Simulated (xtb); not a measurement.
H₃O₄Si, charge -1, singlet, from a rough starting geometry (a state made from the parent by changing its charge); GFN2-xTB run with xtb 6.7.1.

xtb was given this input:
```
$ xtb mol.xyz --gfn 2 --chrg -1 --opt vtight --json

# file mol.xyz
8

O     -1.46736577     0.82528925     0.58407613
Si    -0.14644923     0.11925627     0.02843460
O     -0.44694278    -1.24171970    -0.94511753
O      0.88779476     0.99492300    -0.88596246
O      0.90006005    -0.58266765     1.26333022
H     -1.28768458    -1.00500444    -1.46275859
H      1.25738751     1.79520520    -0.47470071
H      0.36110697    -1.01813842     1.84405416
```

Question: What does xtb print? Leave out banner, timings and long lists.

Answer: 
```
   ID    Z sym.   atoms
    1    8 O      1, 3-5
    2   14 Si     2
    3    1 H      6-8

           -------------------------------------------------
          |                Calculation Setup                |
           -------------------------------------------------

           -------------------------------------------------
          |                 G F N 2 - x T B                 |
           -------------------------------------------------

          ...................................................
          :                      SETUP                      :
          :.................................................:
          :  # basis functions                  29          :
          :  # atomic orbitals                  28          :
          :  # shells                           14          :
          :  # electrons                        32          :
          :  max. iterations                   250          :
          :  Hamiltonian                  GFN2-xTB          :
          :  restarted?                      false          :
          :  GBSA solvation                  false          :
          :  PC potential                    false          :
          :  electronic temp.          300.0000000     K    :
          :  accuracy                    1.0000000          :
          :  -> integral cutoff          0.2500000E+02      :
          :  -> integral neglect         0.1000000E-07      :
          :  -> SCF convergence          0.1000000E-05 Eh   :
          :  -> wf. convergence          0.1000000E-03 e    :
          :  Broyden damping             0.4000000          :
          :  net charge                         -1          :
          :  unpaired electrons                  0          :
          ...................................................

 iter      E             dE          RMSdq      gap      omega  full diag
   1    -19.9378866 -0.199379E+02  0.816E+00   10.67       0.0  T
   2    -19.9883729 -0.504863E-01  0.621E+00    8.72       1.0  T
   3    -19.9919348 -0.356190E-02  0.341E+00    8.88       1.0  T
   4    -19.9819461  0.998872E-02  0.177E+00    8.19       1.0  T
   5    -19.9947404 -0.127943E-01  0.433E-01    9.00       1.0  T
   6    -19.9958867 -0.114636E-02  0.190E-01    8.78       1.0  T
   7    -19.9958474  0.393787E-04  0.134E-01    8.89       1.0  T
   8    -19.9959476 -0.100208E-03  0.105E-02    8.83       3.4  T
   9    -19.9959478 -0.218129E-06  0.616E-03    8.83       5.7  T
  10    -19.9959480 -0.210227E-06  0.809E-04    8.83      43.7  T
  11    -19.9959480  0.627427E-08  0.108E-03    8.83      32.8  T
  12    -19.9959480 -0.671981E-08  0.823E-05    8.83     429.6  T

   *** convergence criteria satisfied after 12 iterations ***

         :::::::::::::::::::::::::::::::::::::::::::::::::::::
         ::                     SUMMARY                     ::
         :::::::::::::::::::::::::::::::::::::::::::::::::::::
         :: total energy             -19.902546424725 Eh    ::
         :: gradient norm              0.138074855666 Eh/a0 ::
         :: HOMO-LUMO gap              8.830050210407 eV    ::
         ::.................................................::
         :: SCC energy               -19.995945597653 Eh    ::
         :: -> isotropic ES            0.286810165667 Eh    ::
         :: -> anisotropic ES         -0.001261710947 Eh    ::
         :: -> anisotropic XC         -0.008696516480 Eh    ::
         :: -> dispersion             -0.004708511404 Eh    ::
         :: repulsion energy           0.093399172928 Eh    ::
         :: add. restraining           0.000000000000 Eh    ::
         :: total charge              -1.000000000000 e     ::
         :::::::::::::::::::::::::::::::::::::::::::::::::::::

      -----------------------------------------------------------
     |                   =====================                   |
     |                        A N C O P T                        |
     |                   =====================                   |
     |               Approximate Normal Coordinate               |
     |                Rational Function Optimizer                |
      -----------------------------------------------------------
      -----------------------------------------------------------
     |                   =====================                   |
     |                        A N C O P T                        |
     |                   =====================                   |
     |               Approximate Normal Coordinate               |
     |                Rational Function Optimizer                |
      -----------------------------------------------------------

          ...................................................
          :                      SETUP                      :
          :.................................................:
          :   optimization level         verytight          :
          :   max. optcycles                   200          :
          :   ANC micro-cycles                  20          :
          :   degrees of freedom                18          :
          :.................................................:
          :   RF solver                   davidson          :
          :   write xtbopt.log                true          :
          :   linear?                        false          :
          :   energy convergence         0.1000000E-06 Eh   :
          :   grad. convergence          0.2000000E-03 Eh/α :
          :   maxmium RF displ.          1.0000000          :
          :   Hlow (freq-cutoff)         0.1000000E-01      :
          :   Hmax (freq-cutoff)         5.0000000          :
          :   S6 in model hess.         20.0000000          :
          ...................................................

generating ANC from exact Hessian ...
Using Lindh-Hessian (1995)
 Shifting diagonal of input Hessian by    0.0000000000000000
 Lowest  eigenvalues of input Hessian
[...]
 * total energy  :   -19.9148429 Eh     change       -0.1341788E-04 Eh
 * total energy  :   -19.9148502 Eh     change       -0.7270790E-05 Eh
 * total energy  :   -19.9148410 Eh     change        0.9219328E-05 Eh
 * total energy  :   -19.9148573 Eh     change       -0.1633884E-04 Eh
 * total energy  :   -19.9148595 Eh     change       -0.2201007E-05 Eh
 * total energy  :   -19.9148606 Eh     change       -0.1099958E-05 Eh
 * total energy  :   -19.9148620 Eh     change       -0.1446565E-05 Eh
 * total energy  :   -19.9148626 Eh     change       -0.5923671E-06 Eh
 * total energy  :   -19.9148635 Eh     change       -0.8809869E-06 Eh
 * total energy  :   -19.9148642 Eh     change       -0.7293835E-06 Eh
 * total energy  :   -19.9148649 Eh     change       -0.6342328E-06 Eh
 * total energy  :   -19.9148650 Eh     change       -0.1677255E-06 Eh
 * total energy  :   -19.9148651 Eh     change       -0.4965040E-07 Eh
   *** GEOMETRY OPTIMIZATION CONVERGED AFTER 23 ITERATIONS ***
[...]

   *** convergence criteria satisfied after 3 iterations ***

         :::::::::::::::::::::::::::::::::::::::::::::::::::::
         ::                     SUMMARY                     ::
         :::::::::::::::::::::::::::::::::::::::::::::::::::::
         :: total energy             -19.914865096048 Eh    ::
         :: gradient norm              0.000078165256 Eh/a0 ::
         :: HOMO-LUMO gap              9.704771883445 eV    ::
         ::.................................................::
         :: SCC energy               -20.021180525207 Eh    ::
         :: -> isotropic ES            0.286499258740 Eh    ::
         :: -> anisotropic ES         -0.003466631245 Eh    ::
         :: -> anisotropic XC         -0.008864732243 Eh    ::
         :: -> dispersion             -0.004722035825 Eh    ::
         :: repulsion energy           0.106315429159 Eh    ::
         :: add. restraining           0.000000000000 Eh    ::
         :: total charge              -1.000000000000 e     ::
         :::::::::::::::::::::::::::::::::::::::::::::::::::::

           -------------------------------------------------
          |                Property Printout                |
           -------------------------------------------------

    * Orbital Energies and Occupations

         #    Occupation            Energy/Eh            Energy/eV
      -------------------------------------------------------------
         1        2.0000           -0.5618225             -15.2880
       ...           ...                  ...                  ...
         4        2.0000           -0.4349202             -11.8348
         5        2.0000           -0.3806859             -10.3590
         6        2.0000           -0.3470258              -9.4431
         7        2.0000           -0.3468955              -9.4395
         8        2.0000           -0.3166283              -8.6159
         9        2.0000           -0.2721676              -7.4061
        10        2.0000           -0.2720720              -7.4035
        11        2.0000           -0.2558087              -6.9609
        12        2.0000           -0.2434306              -6.6241
        13        2.0000           -0.2432447              -6.6190
        14        2.0000           -0.2114203              -5.7530
        15        2.0000           -0.1830225              -4.9803
        16        2.0000           -0.1830193              -4.9802 (HOMO)
        17                          0.1736245               4.7246 (LUMO)
        18                          0.1737797               4.7288
        19                          0.2252780               6.1301
        20                          0.2850353               7.7562
        21                          0.3548544               9.6561
        22                          0.3553384               9.6693
        23                          0.4056835              11.0392
        24                          0.4060576              11.0494
        25                          0.6351864              17.2843
        26                          0.9334820              25.4013
        27                          0.9337363              25.4083
        28                          1.1590080              31.5382
      -------------------------------------------------------------
                  HL-Gap            0.3566438 Eh            9.7048 eV
             Fermi-level           -0.0046974 Eh           -0.1278 eV

     #   Z          covCN         q      C6AA      α(0)
     1   8 O        0.771    -0.641    27.195     6.989
     2  14 Si       3.110     0.633   150.930    26.422
     3   8 O        1.574    -0.570    24.516     6.681
     4   8 O        1.574    -0.570    24.520     6.682
     5   8 O        1.574    -0.570    24.516     6.681
     6   1 H        0.818     0.240     0.932     1.515
     7   1 H        0.818     0.240     0.932     1.515
     8   1 H        0.818     0.240     0.932     1.515

 Mol. C6AA /au·bohr⁶  :       1191.807427
 Mol. C8AA /au·bohr⁸  :      39809.279391
 Mol. α(0) /au        :         58.000978

Wiberg/Mayer (AO) data.
largest (>0.10) Wiberg bond orders for each atom

 ---------------------------------------------------------------------------
     #   Z sym  total        # sym  WBO       # sym  WBO       # sym  WBO
 ---------------------------------------------------------------------------
     1   8 O    1.954 --     2 Si   1.771
     2  14 Si   4.499 --     1 O    1.771     5 O    0.911     3 O    0.911
                             4 O    0.911
     3   8 O    1.986 --     6 H    0.941     2 Si   0.911
     4   8 O    1.986 --     7 H    0.941     2 Si   0.911
     5   8 O    1.987 --     8 H    0.941     2 Si   0.911
     6   1 H    0.943 --     3 O    0.941
     7   1 H    0.943 --     4 O    0.941
     8   1 H    0.943 --     5 O    0.941
 ---------------------------------------------------------------------------

Topologies differ in total number of bonds
Writing topology from bond orders to xtbtopo.mol

molecular dipole:
                 x           y           z       tot (Debye)
 q only:        0.306      -0.178      -0.137
   full:        0.651      -0.402      -0.295       2.085
molecular quadrupole (traceless):
                xx          xy          yy          xz          yz          zz
 q only:       -3.223       4.573       0.833       3.209      -2.092       2.390
  q+dip:       -4.036       5.710       1.047       4.010      -2.610       2.988
   full:       -5.167       7.325       1.340       5.140      -3.351       3.828

optimized geometry written to: xtbopt.xyz

           -------------------------------------------------
          | TOTAL ENERGY              -19.914865096048 Eh   |
          | GRADIENT NORM               0.000078165256 Eh/α |
          | HOMO-LUMO GAP               9.704771883445 eV   |
           -------------------------------------------------

normal termination of xtb
```
